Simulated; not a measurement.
The same group exchange along the group B, Al, Ga, In.

Calculated with an electronic-structure code (gas phase, PBE0-D4/def2-TZVP geometries, no zero-point term in ΔE). CCSD(T)/CBS adds triple-zeta CCSD(T) − MP2 to the extrapolated MP2 energy (def2 sets, frozen cores). DFT in def2-TZVPP. B3LYP here is the variant with VWN-RPA as its local correlation; programs differ in this. def2 core potentials past Kr. For Br, Ga, In outer-core shells are correlated without core-valence functions, which leaves a few kJ/mol of doubt a bond. Scalar relativity is left out up to krypton.

```
                                                               reaction  ωB97M-V (eV)  B2PLYP (eV)  B3LYP-D4 (eV)  CCSD(T)/CBS(def2) (eV)
                  `ClB(Cl)Br` + `CC(C)=CBr` → `ClB(Br)Br` + `CC(C)=CCl`          0.16         0.17           0.16                    0.14
`[Cl][Al]([Cl])[Br]` + `CC(C)=CBr` → `[Cl][Al]([Br])[Br]` + `CC(C)=CCl`          0.05         0.07           0.05                    0.06
`[Cl][Ga]([Cl])[Br]` + `CC(C)=CBr` → `[Cl][Ga]([Br])[Br]` + `CC(C)=CCl`         -0.08        -0.07          -0.09                   -0.06
`[Cl][In]([Cl])[Br]` + `CC(C)=CBr` → `[Cl][In]([Br])[Br]` + `CC(C)=CCl`         -0.16        -0.15          -0.17                   -0.15
```

Largest T1 diagnostic: 0.011, for `[Cl][In]([Cl])[Br]`.

Wall-clock times of runs on species here: PBE0-D4/def2-TZVP vibrational analysis (9 runs), 16 s to 7.5 min each. They ran on 2 to 4 threads of various AMD EPYC, Arm Neoverse and Intel Xeon processors (where recorded), plus one NVIDIA H100 GPU for one of the runs. Some shared hosts and GPUs; development build.
